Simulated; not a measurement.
Basis-set extrapolation for C₂H₂F₄O (`FCOC(F)(F)F`) (PBE0-D4/def2-TZVP geometry, frozen core). Multiplicity 1, RHF reference.

```
                      def2-TZVPP   def2-QZVPP
                 HF  -549.773704  -549.797537
    MP2 correlation    -1.541695    -1.678930
CCSD(T) correlation    -1.604865      not run
```

Energies in hartree. Use E(X) = E(∞) + A·exp(−7.88·√X) for Hartree–Fock and E(X) = E(∞) + B·X^(−2.97) for correlation, with X = 3 and 4, and add CCSD(T) minus MP2 of the smaller set to the MP2 limit.

**Question.** What is the CCSD(T) energy at the basis-set limit?

**Answer.** HF limit: -549.797537 + (-0.023833) × 0.13774 = -549.80082. MP2 limit: -1.678930 + (-0.137235) × 0.74074 = -1.78059. Higher-order term: -1.604865 − (-1.541695) = -0.06317. Total: -551.64458 hartree, 698.4 kJ/mol below CCSD(T)/def2-TZVPP.

Wall-clock time of a run on this molecule: PBE0-D4/def2-TZVP relaxation, 52 s. It ran on one NVIDIA H100 GPU, with 2 threads of AMD EPYC 7R13. Shared host and GPU; development build.
